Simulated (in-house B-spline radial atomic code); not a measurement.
**Ionising Po XXXIII (Po32+) with different functionals**

Computed with an all-electron radial atomic-structure program (B-spline basis): scalar-relativistic (spin-free X2C) Hamiltonian, Fermi nucleus of rms radius 5.5628 fm, spin-polarised at highest spin, spherical fractional occupations for the functionals. The ionisation energy is the difference of two self-consistent energies, [Kr] 4d10 4f6 → [Kr] 4d10 4f5, without Breit or QED terms; ε is the level of the shell that loses the electron (its least bound occupied spin orbital). There is no spin-orbit coupling in this Hamiltonian.

Hybrids are left out here: with spherical fractional occupations of an open shell their exact exchange keeps a self-interaction that integer-occupation calculations don't have.

```csv
method,rung,ΔSCF (eV),-ε(4f) (eV)
BLYP,GGA,1238.62,1208.81
PW91,GGA,1239.19,1209.39
OLYP,GGA,?,?
revTPSS,meta-GGA,?,?
```

What does OLYP give?

ΔSCF 1242.26 eV, and -ε(4f) = 1212.45 eV.

What does revTPSS give?

ΔSCF 1238.65 eV, and -ε(4f) = 1208.89 eV.

How do they compare with the NIST value?

NIST lists 1250 eV ± 60 (tabulated theory, ground level to ground level). Errors run from -11.38 to -7.74 eV; all lie within about twice that uncertainty, so the table can't rank the methods.

Timing: 4 timed runs behind this took 0.2 to 0.33 s of wall time each, on one thread (processor not recorded).
